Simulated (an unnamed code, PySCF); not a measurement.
C3H9AlClFSi (SMILES C[Si](C)(C)[Al]([F])[Cl]), singlet, at a GFN2-xTB geometry (such geometries of metal compounds can be far from the true shape), with bond 11-6 at 1.4 times its length. Base run: CASSCF(6,4)/STO-3G in PySCF.

PySCF was given this input:
```python
from pyscf import gto, scf, mcscf
import numpy

mol = gto.M(
    atom='''
Al   -0.14137869    1.13143155   -0.13988073
Cl    1.24744494    2.20452596   -1.17513039
F    -1.42548457    2.02536276    0.43155980
Si   -0.15306442   -1.25211084    0.34894945
C    -1.95956667   -1.89632621    0.38917028
C     0.66184917   -1.64732308    2.04301664
C     0.81099436   -2.20354509   -1.00963341
H    -2.02101492   -2.93391682    0.70416060
H    -2.55588985   -1.30554191    1.07823706
H    -2.42124612   -1.81794326   -0.59093364
H    -0.05880156   -0.92459527    3.17028838
H     1.69958541   -1.32641749    2.05778480
H     0.64198527   -2.71031388    2.26665074
H     1.82318420   -1.82056943   -1.09951145
H     0.33203308   -2.08937763   -1.97768147
H     0.87822548   -3.26592854   -0.79590253
''',
    basis='sto-3g',
    verbose=3,
)

mf = scf.RHF(mol)
mf.kernel()
mc = mcscf.CASSCF(mf, 4, 6)
mc.fix_spin_(ss=0.0)
mc.kernel()
occ = numpy.linalg.eigvalsh(mc.fcisolver.make_rdm1(mc.ci, mc.ncas, mc.nelecas))[::-1]
ss = mc.fcisolver.spin_square(mc.ci, mc.ncas, mc.nelecas)[0]
print('natural occupations', occ.round(4), ' <S^2>', round(ss, 4))
```

Programs used: unnamed code, PySCF; a row that names a program was run with it.

Each row names what was changed in the base input (with any setting that the change needs).

```tsv
change	ΔE vs base (mEh)	natural occupations	<S^2> of the state
base	0.000	2.00 2.00 1.97 0.03	0.00
conv_tol = 1e-5	0.044	2.00 2.00 1.97 0.03	0.00
orbitals = fixed (CASCI); correction = SC-NEVPT2	-252.6	2.00 2.00 2.00 0.00	0.00
fix_spin_ = off	0.000	2.00 2.00 1.97 0.03	0.00
active space = 4 electrons, 6 orbitals	-41.343	1.97 1.92 0.08 0.02 0.00 0.00	0.00
state_average = 2 states	25.095	-	-
active space = 6 electrons, 8 orbitals	-56.211	1.98 1.97 1.92 0.08 0.03 0.02 0.00 0.00	0.00
orbitals = fixed (CASCI)	11.461	2.00 2.00 2.00 0.00	0.00
start = MP2 natural orbitals	-28.053	2.00 2.00 1.92 0.08	0.00
code = unnamed; correction = SC-NEVPT2, all electrons	-264.2	-	-
active space = 8 electrons, 9 orbitals	-75.808	1.98 1.97 1.97 1.92 0.08 0.03 0.02 0.02 0.00	0.00
```

Active orbitals are taken around the Fermi level unless the row says otherwise; CASSCF can end in different local minima, and two programs can end on different orbitals. State-averaged rows give the lowest state.
